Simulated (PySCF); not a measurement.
A GIAO shielding run with PySCF 2.14.0 with density-fitted response routines (density fitting, scalar relativity only through the core potential, gas phase) on ZrEt2(OMe)2 (SMILES C[CH2][Zr]([CH2]C)([O]C)[O]C):

```
$ OMP_NUM_THREADS=1 python probes_run.py task.json out

{"job": {"kind": "nmr", "xc": "KT2", "basis": {"default": "pcSseg-1", "Zr": "def2-TZVP"}, "pop": false}, "charge": 0, "multiplicity": 1}
Zr    -0.145925    -0.193669     0.175046
C      0.037745     0.401961     2.323922
C      0.387933     1.877713     2.508219
H      0.833389    -0.244567     2.748847
H     -0.881643     0.142248     2.882551
H      0.589870     2.149396     3.560082
H      1.289257     2.165640     1.938402
H     -0.427429     2.534488     2.162228
C      1.886472     0.052760    -0.723846
C      2.037035    -0.347625    -2.189646
H      2.583582    -0.531675    -0.088850
H      2.174486     1.114156    -0.580388
H      3.058941    -0.192942    -2.580309
H      1.797375    -1.412745    -2.347197
H      1.361278     0.230995    -2.842231
O     -1.328971     1.055087    -0.687939
C     -2.309731     1.776423    -1.343744
H     -2.558107     1.322938    -2.320257
H     -1.976740     2.813103    -1.529311
H     -3.238645     1.823136    -0.747461
O     -0.587310    -2.065139     0.103046
C     -1.070407    -3.349209    -0.075002
H     -0.258008    -4.091093     0.019197
H     -1.525417    -3.473046    -1.074254
H     -1.838968    -3.594617     0.679504
```

Hardware: 1 thread of an AMD EPYC, shared host.

Task: How large is the calculation?

Result: 80 electrons, 256 basis functions and 1371 auxiliary functions.

Task: How long does it take, and how much memory does it need?

Result: 3.8 min of wall time, with 17 SCF cycles; peak memory 1.4 GiB. Times on a shared host scatter by some tens of per cent.

Task: And these other runs on the same molecule and hardware: GIAO shielding at PBE0/pcSseg-1 (def2-TZVP on Zr)?

Result: PBE0/pcSseg-1 (def2-TZVP on Zr): 256 functions, 3.3 min.
